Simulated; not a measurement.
Task: Coherent X-ray form factor from a spherical all-electron density. Method: Dirac Kohn-Sham, SOGGA, spin-unpolarised, spherical densities, finite nucleus; Fermi nuclear charge, rms radius of each element as measured or else 0.836 A^(1/3) + 0.57 fm; computed with a radial shooting solver on a logarithmic mesh with Libxc functionals.

| sin(theta)/lambda (1/angstrom) | f0 (electrons) |
|---|---|
| 0.05 | 92.997 |
| 0.1 | 90.206 |
| 0.15 | 86.164 |
| 0.2 | 81.498 |
| 0.25 | 76.726 |
| 0.3 | 72.175 |
| 0.4 | 64.230 |
| 0.5 | 57.772 |
| 0.6 | 52.409 |
| 0.8 | 43.879 |
| 1 | 37.416 |
| 1.25 | 31.184 |
| 1.5 | 26.183 |
| 2 | 18.990 |

The species is in the configuration that NIST lists as its ground one. Which atom or ion scatters so?

Result: The curium ion Cm2+, [Rn] 5f8. Extrapolating in s^2 from the first two rows gives f0(0) = 93.9, near the electron count 94; among species with that count, the fall with angle is slower the higher Z, and the table is that of Z = 96; from so few rows the species is fixed only to a neighbour or two.

Cost: the calculation behind this took 0.28 s on one thread (processor not recorded).
